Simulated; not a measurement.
Species: sum formula HfH$_{3}$I, net charge 0, singlet state. SMILES: [I][HfH3]

Atoms: Hf1, I2, H3, H4, H5. Bonds: Hf1-I2, Hf1-H3, Hf1-H4, Hf1-H5.

Optimised bond lengths (Å) and angles (degrees) at several levels: r2SCAN/def2-TZVP with the program; PBE0/def2-TZVP with the program; wB97X-V/def2-TZVP with the program.

| coordinate | r2SCAN/def2-TZVP | PBE0/def2-TZVP | wB97X-V/def2-TZVP |
|---|---|---|---|
| Hf1-I2 | 2.696 | 2.694 | 2.696 |
| Hf1-H3 | 1.842 | 1.841 | 1.841 |
| I2-Hf1-H3 | 110.2 | 110.5 | (withheld) |
| H3-Hf1-H4 | 108.8 | 108.5 | (withheld) |

Q: Some entries are withheld; supply them.

A: 
- I2-Hf1-H3, wB97X-V/def2-TZVP: 110.8
- H3-Hf1-H4, wB97X-V/def2-TZVP: 108.1
